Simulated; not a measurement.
Reactions of `[CH3][Ga]([CH3])[SiH3]`.

Isolated molecules relaxed with PBE0-D4/def2-TZVP; ΔE leaves out vibrations. CCSD(T)/CBS adds triple-zeta CCSD(T) − MP2 to the extrapolated MP2 energy (def2 sets, frozen cores). This one scheme is used for every species. DFT in def2-TZVPP. def2 core potentials past Kr. For Ga, Ge, Mo outer-core shells are correlated without core-valence functions, which leaves a few kJ/mol of doubt a bond. Scalar relativity is left out up to krypton. One conformer a species, not always the lowest.

| reaction | r2SCAN-D4 (kcal/mol) | HF/CBS(def2) (kcal/mol) | CCSD/CBS(def2) (kcal/mol) | PBE-D4 (kcal/mol) | CCSD(T)/CBS(def2) (kcal/mol) |
| --- | --- | --- | --- | --- | --- |
| `[CH3][Ga]([CH3])[SiH3]` + H₂S → `[CH3][Ga]([SiH3])[SH]` + CH₄ | -31.6 | -31.3 | -29.7 | -30.7 | -30.0 |
| `[CH3][Ga]([CH3])[SiH3]` + `CN(C)N[SiH3]` → `CN(C)[NH][Ga]([CH3])[CH3]` + `[SiH3][SiH3]` | 0.0 | 3.8 | 0.3 | -0.6 | -0.4 |
| `[CH3][Ga]([CH3])[SiH3]` + `COBCl` → `[CH3][Ga]([CH3])[BH]Cl` + `CO[SiH3]` | 24.5 | 20.6 | 21.6 | 26.2 | 22.0 |
| `[CH3][Ga]([CH3])[SiH3]` + `F[C]1=[CH][GeH]1[F]` → `F[C]1=[CH][GeH]1[SiH3]` + `[CH3][Ga]([CH3])[F]` | -14.8 | -13.1 | -15.1 | -14.3 | -15.2 |
| `[CH3][Ga]([CH3])[SiH3]` + `[CH3][GeH]([SiH3])[SH]` → `[CH3][Ga]([SiH3])[GeH]([CH3])[SiH3]` + CH₃SH | 12.2 | 14.1 | 12.3 | 10.3 | 12.1 |
| `[CH3][Ga]([CH3])[SiH3]` + `CN(C)N` → `CN(C)[NH][Ga]([CH3])[CH3]` + SiH₄ | -8.7 | -9.6 | -10.2 | -6.7 | -10.7 |
| `[CH3][Ga]([CH3])[SiH3]` → `C[SiH2][CH2][GaH2]` | 0.4 | -2.5 | 0.3 | 2.6 | 0.5 |
| `[CH3][Ga]([CH3])[SiH3]` + `F[SiH]([SiH3])[SiH2]Cl` → `[CH3][Ga]([SiH3])[Cl]` + `C[SiH2][SiH](F)[SiH3]` | -14.7 | -16.5 | -13.4 | -14.0 | -13.2 |
| `[CH3][Ga]([CH3])[SiH3]` + `[NH]=[Mo](=[NH])([OH])[F]` → `[CH3][GaH][SiH3]` + `C[O][Mo](=[NH])(=[NH])[F]` | 19.0 | 15.2 | 20.2 | 18.6 | 20.2 |
| `[CH3][Ga]([CH3])[SiH3]` → `[CH3][GaH][CH3]` + `[SiH2]` | 66.3 | 54.2 | 59.7 | 64.2 | 61.0 |

Largest T1 diagnostic: 0.022, for `[NH]=[Mo](=[NH])([OH])[F]`.

Wall times of runs on species here (3 to 20 atoms): PBE-D4/def2-TZVPP single point (27 runs), 0.2 to 4.7 s each on 2 to 4 threads, plus one NVIDIA H100 GPU for 3 of the runs; PBE0-D4/def2-TZVP vibrational analysis (17 runs), 0.9 s to 3.9 min each on 2 to 4 threads. They ran on various AMD EPYC, Arm Neoverse and Intel Xeon processors (where recorded). Some hosts and some GPUs were shared, so the times are rough. The program was a development build.
